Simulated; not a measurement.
A set of 12 reactions (atomization), with CCSD(T)/CBS values in kJ/mol:

```csv
reaction,ΔE
`C[N]1[SiH2][Al]1[CH3]` → Al• + 2 C• + 8 H• + N• + Si•,4522.9
`OB(Cl)C[SiH3]` → B• + C• + Cl• + 6 H• + O• + Si•,4061.0
`CBNC[SiH3]` → B• + 2 C• + 10 H• + N• + Si•,5436.7
`C#C[SiH2][AlH][SiH3]` → Al• + 2 C• + 7 H• + 2 Si•,3937.3
`NBCBr` → B• + Br• + C• + 5 H• + N•,3246.4
`C[CH]1C[O][SbH]1` → 3 C• + 7 H• + O• + Sb•,4409.9
`O=C(O)C[SiH2]F` → 2 C• + F• + 5 H• + 2 O• + Si•,4483.2
`S=CS` → C• + 2 H• + 2 S•,1645.3
`C[O][GeH]([F])[S]C` → 2 C• + F• + Ge• + 7 H• + O• + S•,4695.4
`O[SiH2]B(F)Cl` → B• + Cl• + F• + 3 H• + O• + Si•,2945.1
`C=[N][SbH][SiH2]O` → C• + 6 H• + N• + O• + Sb• + Si•,3654.5
`C=CCOC(C)=O` → 5 C• + 8 H• + 2 O•,6397.2
```

Program: an electronic-structure code. Geometries: PBE0-D4/def2-TZVP. ΔE: electronic, gas phase. CCSD(T)/CBS adds triple-zeta CCSD(T) − MP2 to the extrapolated MP2 energy (def2 sets, frozen cores). This one scheme is used for every species, atoms too. Functionals use def2-TZVPP. B3LYP here is the variant with VWN-RPA as its local correlation; programs differ in this. No spin–orbit coupling; open shells (•) take unrestricted orbitals. Spin–orbit coupling would lower the free atoms: a little for Al, B, C, Cl, F, O, S, Si; clearly for Br, Ge. def2 core potentials past Kr. For Br, Ge, Sb outer-core shells are correlated without core-valence functions, so the limit isn't a true one: a few kJ/mol of doubt a bond, and 10 to 20 or more in all where bonds break to atoms. Scalar relativity is left out up to krypton. One conformer a species, not always the lowest.

Q: Give the mean, mean absolute and largest difference (level minus CCSD(T)/CBS, kJ/mol) for: r2SCAN-D4, PBE0-D4, B2PLYP, B3LYP, HF/def2-TZVPP, SCS-MP2/def2-TZVPP, CCSD/def2-TZVPP, CCSD(T)/def2-TZVPP, HF/def2-QZVPP, MP2/def2-QZVPP, SCS-MP2/def2-QZVPP, HF/CBS(def2), MP2/CBS(def2), CCSD/CBS(def2). (Best estimate.)

A: Computed: 
| level | mean | mean absolute | largest |
| --- | --- | --- | --- |
| r2SCAN-D4 | 13.4 | 18.7 | 38.9 |
| PBE0-D4 | 3.0 | 19.3 | 58.1 |
| B2PLYP | -46.3 | 46.3 | -72.2 |
| B3LYP | -40.6 | 40.6 | -82.6 |
| HF/def2-TZVPP | -1144.2 | 1144.2 | -1765.9 |
| SCS-MP2/def2-TZVPP | -63.3 | 63.3 | -90.0 |
| CCSD/def2-TZVPP | -176.5 | 176.5 | -263.5 |
| CCSD(T)/def2-TZVPP | -110.3 | 110.3 | -154.3 |
| HF/def2-QZVPP | -1138.0 | 1138.0 | -1759.4 |
| MP2/def2-QZVPP | 20.0 | 31.3 | 75.8 |
| SCS-MP2/def2-QZVPP | 10.2 | 12.2 | 32.1 |
| HF/CBS(def2) | -1137.0 | 1137.0 | -1758.4 |
| MP2/CBS(def2) | 64.9 | 64.9 | 138.9 |
| CCSD/CBS(def2) | -66.2 | 66.2 | -109.3 |

The largest T1 diagnostic in the set is 0.018, for Al• (customary mark 0.045).

CCSD(T)/CBS is a level of theory with its own doubt, and the functionals carry their triple-zeta basis error, so these figures describe this set and don't rank the functionals.

Wall times of runs on species here (5 to 15 atoms): PBE0-D4/def2-TZVPP single point (12 runs), 1.6 to 6 s each on 2 to 4 threads, plus one NVIDIA H100 GPU for 2 of the runs; r2SCAN-D4/def2-TZVPP single point (12 runs), 2.9 to 9.5 s each on 2 to 4 threads, plus one NVIDIA H100 GPU for 2 of the runs; MP2/def2-QZVPP single point (12 runs), 4.2 to 45 s each on 2 to 4 threads, plus one NVIDIA H100 GPU for 2 of the runs; PBE0-D4/def2-TZVP relaxation (12 runs), 11 s to 3.1 min each on 2 to 4 threads, plus one NVIDIA H100 GPU for 2 of the runs; CCSD(T)/def2-TZVPP single point (12 runs), 9 s to 8 min each on 2 to 4 threads, plus one NVIDIA H100 GPU for 2 of the runs; PBE0-D4/def2-TZVP vibrational analysis (6 runs), 35 s to 2.8 min each on 2 to 4 threads. They ran on various AMD EPYC, Arm Neoverse and Intel Xeon processors (where recorded). Some hosts and some GPUs were shared with other jobs. The program was a development build.
